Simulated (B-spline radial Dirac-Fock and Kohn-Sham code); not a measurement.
# X-ray scattering factor of No⁸²⁺

System: No⁸²⁺ in the configuration [Ar] 3d2.

Model: Dirac-Fock orbitals of the configuration average with a finite nucleus. Program: an atomic code on a B-spline grid. f₀ is the Fourier transform of the spherical electron density, S the Waller-Hartree incoherent function, and s = sin θ/λ.

| s (Å⁻¹) | f₀ | S |
| --- | --- | --- |
| 0 | 20.000 | 0.000 |
| 0.05 | 19.996 | 0.004 |
| 0.1 | 19.986 | 0.015 |
| 0.15 | 19.968 | 0.033 |
| 0.2 | 19.944 | 0.059 |
| 0.25 | 19.913 | 0.091 |
| 0.3 | 19.874 | 0.131 |
| 0.35 | 19.829 | 0.178 |
| 0.4 | 19.778 | 0.232 |
| 0.45 | 19.719 | 0.293 |
| 0.5 | 19.654 | 0.360 |
| 0.6 | 19.505 | 0.514 |
| 0.7 | 19.331 | 0.692 |
| 0.8 | 19.133 | 0.893 |
| 0.9 | 18.912 | 1.115 |
| 1 | 18.670 | 1.355 |
| 1.1 | 18.409 | 1.613 |
| 1.2 | 18.129 | 1.886 |
| 1.4 | 17.520 | 2.467 |
| 1.6 | 16.858 | 3.084 |
| 1.8 | 16.156 | 3.722 |
| 2 | 15.428 | 4.367 |
| 2.5 | 13.578 | 5.946 |
| 3 | 11.820 | 7.401 |
| 3.5 | 10.270 | 8.690 |
| 4 | 8.983 | 9.809 |
| 5 | 7.175 | 11.591 |
| 6 | 6.105 | 12.909 |

f₀ starts at the number of electrons, 20, and has fallen to half at s ≈ 3.60 Å⁻¹. The sum of ⟨r²⟩ over the electrons is 0.1902 bohr².

Values without a named source are computed, but for edge energies of neutral atoms, which are taken from tables.
